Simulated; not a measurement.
Reactions of C2H9InSi, SMILES `C[CH]([SiH3])[InH2]`.

Calculated with an electronic-structure code (gas phase, PBE0-D4/def2-TZVP geometries, no zero-point term in ΔE). CCSD(T)/CBS adds triple-zeta CCSD(T) − MP2 to the extrapolated MP2 energy (def2 sets, frozen cores). This one scheme is used for every species, atoms too. For atomizations the MP2-based limit and the directly extrapolated one differ by several kJ/mol either way, and by 10 to 25 for some Ge, Se and Sn compounds, so smaller differences from it don't rank the levels. Functionals use def2-TZVPP. B3LYP here is the variant with VWN-RPA as its local correlation; programs differ in this. Open shells (•) are unrestricted, without spin–orbit coupling. Spin–orbit coupling would lower the free atoms: a little for C, Si; strongly for In. def2 core potentials past Kr. For Ga, In, Mg outer-core shells are correlated without core-valence functions, so the limit isn't a true one: a few kJ/mol of doubt a bond, and 10 to 20 or more in all where bonds break to atoms. Scalar relativity is left out up to krypton. Each species was taken in one conformer, which may not be the lowest.

| reaction | CCSD/CBS(def2) (kJ/mol) | B3LYP-D4 (kJ/mol) | PBE-D4 (kJ/mol) |
| --- | --- | --- | --- |
| `C[CH]([SiH3])[InH2]` + `[SH][GaH][Cl]` → `C[S][GaH][Cl]` + `[SiH3][CH2][InH2]` | -4 | -9 | -9 |
| `C[CH]([SiH3])[InH2]` + `[CH3][In]([NH2])[OH]` → `[CH3][In]([NH2])[O][SiH3]` + `C[CH2][InH2]` | -107 | -109 | -91 |
| `C[CH]([SiH3])[InH2]` + `[NH2][Al]([OH])[F]` → `[NH2][Al]([F])[SiH3]` + `C[CH](O)[InH2]` | 225 | 210 | 190 |
| `C[CH]([SiH3])[InH2]` → `[CH2]` (triplet) + `[SiH3][CH2][InH2]` | 406 | 408 | 424 |
| `C[CH]([SiH3])[InH2]` + silanol → `[SiH3]O[CH]([SiH3])[InH2]` + CH₄ | 54 | 42 | 43 |
| `C[CH]([SiH3])[InH2]` + `C[O][Mg][O]C` → `C[O][Mg][O][SiH3]` + `C[CH](C)[InH2]` | -172 | -162 | -151 |
| `C[CH]([SiH3])[InH2]` + `FB1CN1` → `[InH2][B]1CN1` + `CC(F)[SiH3]` | 177 | 168 | 162 |
| `C[CH]([SiH3])[InH2]` + `C#CCO` → `C#CC[SiH3]` + `C[CH](O)[InH2]` | 6 | 1 | 2 |
| `C[CH]([SiH3])[InH2]` → 2 C• + 9 H• + In• + Si• | 4060 | 4077 | 4087 |
| `C[CH]([SiH3])[InH2]` + `N=C([SiH3])CCl` → `N=[C]([SiH3])[InH2]` + `CC([SiH3])CCl` | 22 | 15 | 17 |

(1) Give the CCSD(T)/CBS values in the same order. (An estimate is asked.)

Largest T1 diagnostic: 0.015, for In•.

## Answers

(1) The calculation gave: -5, -103, 224, 418, 51, -170, 178, 7, 4103, 21 kJ/mol.

Wall times of runs on species here (3 to 14 atoms): PBE-D4/def2-TZVPP single point (25 runs), 0.3 to 6 s each on 2 to 4 threads, plus one NVIDIA H100 GPU for 2 of the runs; B3LYP-D4/def2-TZVPP single point (25 runs), 0.4 to 13 s each on 2 to 4 threads, plus one NVIDIA H100 GPU for 2 of the runs; PBE0-D4/def2-TZVP relaxation (25 runs), 0.85 to 96 s each on 2 to 4 threads, plus one NVIDIA H100 GPU for 2 of the runs; PBE0-D4/def2-TZVP vibrational analysis (23 runs), 1.7 s to 10 min each on 2 to 4 threads, plus one NVIDIA H100 GPU for 2 of the runs. They ran on various AMD EPYC and Arm Neoverse processors (where recorded). Some hosts and some GPUs were shared, so the times are rough. The program was a development build.
